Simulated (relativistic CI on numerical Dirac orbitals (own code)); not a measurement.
**Sensitivity of the levels of Fr XXXV to α and to the nuclear radius**

Calculated at this level of theory: Dirac-Coulomb-Breit CI, orbitals from a KLI potential per configuration, derivatives by finite differences, unscaled Slater integrals, QED left out (own radial code, finite nucleus).

CI space (outside the closed core [Kr] 4d10): 4f⁷.

With x = (α/α₀)² − 1 an excitation energy changes as ω = ω₀ + qx; K = 2q/ω₀ is the relative enhancement. Terms are leading LS components, so labels can repeat. The field-shift factor is F = δν/δ⟨r²⟩ for the transition from the lowest level.

Lowest level 4f⁷ ⁸S°7/2.

```tsv
Level	ω₀ (cm⁻¹)	q (cm⁻¹)	K	F (GHz/fm²)
4f⁷ ⁸S°7/2	57860.7	-27500	-0.95	-0.783
4f⁷ ⁶P°5/2	92911.9	8765	0.189	2.15
4f⁷ ⁴H°9/2	98480.6	-1290	-0.0262	1.63
4f⁷ ⁶I°7/2	101573.8	29760	0.586	3.66
4f⁷ ⁶I°17/2	107196.6	4603	0.0859	2.26
4f⁷ ⁶P°3/2	111963.6	31140	0.556	3.91
4f⁷ ⁶I°11/2	116713.9	15870	0.272	3.07
4f⁷ ⁶I°13/2	122271.5	18200	0.298	3.34
4f⁷ ⁶I°15/2	128095.5	35150	0.549	4.56
4f⁷ ⁶I°9/2	128828.4	28580	0.444	4.07
4f⁷ ⁴D°7/2	136037.3	25680	0.378	3.99
4f⁷ ⁴G°5/2	145361.4	25730	0.354	4.15
4f⁷ ⁶G°11/2	152380.2	18920	0.248	3.88
```

At this charge energies of transitions that change n are usually good to better than 1 %, and those within a shell (Δn = 0) to a few per cent. Terms inside the open d or f shell come out 10 to 20 % too wide with unscaled integrals.
